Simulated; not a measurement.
Task: Successive ionisation energies (eV) of one element, from differences of total energies of ions in their ground configurations, starting at charge 0: 8.619, 17.891, 26.340, 35.212, 59.951, 72.396, 110.50, 129.08, 148.22, 167.87, 187.96, 213.89. Calculated with a radial shooting solver on a logarithmic mesh with Libxc functionals: scalar-relativistic Kohn-Sham, LDA (Slater exchange, Perdew-Wang correlation), spin-polarised, spherical densities, point nucleus; open shells are filled with parallel spins first (spin-orbit coupling, left out, can overturn this in heavy ions). Which element is it?

Result: Polonium (Z = 84). The first species listed is Po in [Hg] 6p4, the last Po11+ in [Xe] 4f14 5d5.

Run times: 13 timed runs behind this took 0.3 to 3.9 s of wall time each (median 0.33 s), on one thread (processor not recorded).
